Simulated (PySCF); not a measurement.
**From a computed spectrum to the compound**

A species of 7 atoms with charge 0 has these harmonic modes (PBE0, small Gaussian bases with core potentials, PySCF 2.14.0):

```tsv
cm⁻¹	km/mol	symmetry
74	0.0	a2
108	8.2	b1
261	28.6	a1
325	15.0	b2
344	16.6	a1
502	44.9	b1
527	29.0	a1
559	2.6	b2
797	79.0	b2
863	0.0	a2
885	50.5	a1
1189	89.4	b2
1338	451.3	a1
1870	95.0	b2
1886	861.7	a1
```

Question: Which species is it, and in which structure?

Answer: Tm(ox) (singlet in the valence; each metal's 4f electrons, 13 of them, lie in its core potential, out of spins and levels):
```xyz
7

Tm    0.0000    0.0000   -0.9738
O     1.3155    0.0000    0.7233
O    -1.3155    0.0000    0.7233
C     0.7918    0.0000    1.9357
C    -0.7918    0.0000    1.9357
O     1.4062    0.0000    2.9669
O    -1.4062    0.0000    2.9669
```
Ideal gas at 298.15 K and 1 bar: S = 358.2 J/(mol K), Cp = 94.1 J/(mol K), H − H(0 K) = 19.3 kJ/mol (rigid rotor, harmonic modes, spin degeneracy alone, that of the 4f electrons in the core included). An lcecp potential fixes the number of 4f electrons, so in runs with it no electron can move into or out of that shell.
 The answer isn't unique; the calculation gave this one.

The PySCF run behind this (7 atoms in its input) took 73 s of wall time on 2 threads of Arm Neoverse V2. The host was shared with other jobs.
